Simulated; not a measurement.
The cluster B7N6⁺. The state is a singlet with charge 1. Geometry PBE-D4/def2-SVP, basis def2-TZVP.

| atom | x (Å) | y (Å) | z (Å) |
| --- | --- | --- | --- |
| B1 | -2.392 | 0.552 | -0.940 |
| B2 | -4.772 | 1.101 | -1.903 |
| B3 | -7.177 | 1.604 | -2.834 |
| B4 | 4.782 | -1.089 | 1.885 |
| B5 | -0.005 | 0.004 | 0.014 |
| B6 | 2.386 | -0.545 | 0.957 |
| B7 | 7.155 | -1.677 | 2.847 |
| N8 | 1.194 | -0.271 | 0.489 |
| N9 | -5.986 | 1.393 | -2.409 |
| N10 | -1.203 | 0.280 | -0.462 |
| N11 | 6.017 | -1.357 | 2.350 |
| N12 | -3.597 | 0.828 | -1.424 |
| N13 | 3.595 | -0.823 | 1.430 |

| run | HOMO (eV) | LUMO (eV) |
| --- | --- | --- |
| A | -10.71 | -10.62 |
| B | -10.81 | -10.59 |
| C | -10.53 | -10.53 |
| D | -10.34 | -10.33 |

Another isomer (singlet) lies 5.66 eV lower at PBE0-D4/def2-TZVP; other spin states weren't run for this one.

Q: The runs used PBE, PBE0, r2SCAN, r2SCANh. Estimate which is which.

A: A r2SCANh (10 % exact exchange); B PBE0 (25 % exact exchange); C r2SCAN (0 % exact exchange); D PBE (0 % exact exchange). Exact exchange lowers occupied and raises empty levels; among semilocal functionals meta-GGAs tend to open the gap a little, and such runs are hard to tell apart. The gap grows from 0.00 eV (PBE) to 0.22 eV (PBE0). The restricted singlet is unstable towards broken spin symmetry in Hartree–Fock (as tested in another run); at r2SCANh-D4/def2-TZVP, PBE0-D4/def2-TZVP, r2SCAN-D4/def2-TZVP, PBE-D4/def2-TZVP this wasn't settled.

Wall-clock times with 13 atoms in the input: PBE-D4/def2-TZVP single point, 19 s; PBE0-D4/def2-TZVP single point, 24 s; r2SCAN-D4/def2-TZVP single point, 27 s; r2SCANh-D4/def2-TZVP single point, 46 s. They ran on 6 threads of Intel Xeon at 2.5 GHz. Launch command: `dft run in.yaml --threads 6 --pin off --events-out ev --progress --plain --max-ram 7833MiB`. The times give a sense of scale, and aren't a controlled comparison. The hosts were shared, and the program was a development build.
